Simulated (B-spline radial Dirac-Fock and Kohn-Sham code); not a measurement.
# Fr⁵⁵⁺: scattering cross sections and density moments

System: the Fr⁵⁵⁺ ion, [Ar] 3d10 4s2 4p2.

The run's input, task.json:

```json
{"items": [{
  "Z": 87,
  "q": 55,
  "cfg": [[1, 0, 2], [2, 0, 2], [2, 1, 6], [3, 0, 2], [3, 1, 6], [3, 2, 10], [4, 0, 2], [4, 1, 2]],
  "A": 223,
  "rrms": 5.6951,
  "do": ["scatter"],
  "s": [0.0, 0.05, 0.1, 0.15, 0.2, 0.25, 0.3, 0.35, 0.4, 0.45, 0.5, 0.6, 0.7, 0.8, 0.9, 1.0, 1.1, 1.2, 1.4, 1.6, 1.8, 2.0, 2.5, 3.0, 3.5, 4.0, 5.0, 6.0],
  "pz": [0, 0.1, 0.2, 0.3, 0.4, 0.5, 0.6, 0.8, 1.0, 1.2, 1.4, 1.6, 1.8, 2.0, 2.5, 3.0, 4.0, 5.0, 7.0, 10.0, 15.0, 20.0, 30.0, 40.0, 60.0, 100.0],
  "hv_scatter": [1000, 5000, 10000, 17479.3, 20000, 30000, 100000, 200000]
}]}
```

Command: `python xray_run.py task.json out`

Calculated with a B-spline atomic structure program, using Dirac-Fock orbitals of the configuration average with a finite nucleus.

- Sum of ⟨r⟩: 4.467 bohr
- Sum of ⟨r²⟩: 0.9628 bohr²
- Sum of ⟨1/r⟩: 597.05 per bohr
- Langevin diamagnetic susceptibility: -0.763 × 10⁻⁶ cm³/mol
- Lamb shielding (α²/3)Σ⟨1/r⟩: 10600 ppm

Coherent scattering is the Thomson cross section weighted by f₀², without anomalous dispersion; incoherent scattering is Klein-Nishina weighted by S. The Lamb formula is the non-relativistic shielding expression. Electron correlation is left out. A dash stands where the photon energy is too low for the impulse approximation behind that column.

| hν (keV) | coherent (b) | incoherent (b) | incoherent per electron (b) |
| --- | --- | --- | --- |
| 1 | 680.2 | – | – |
| 5 | 657.5 | – | – |
| 10 | 595.7 | – | – |
| 17.4793 | 476.1 | 2.978 | 0.0931 |
| 20 | 437.0 | 3.505 | 0.110 |
| 30 | 309.6 | 5.314 | 0.166 |
| 100 | 61.11 | 10.35 | 0.324 |
| 200 | 19.15 | 10.70 | 0.334 |
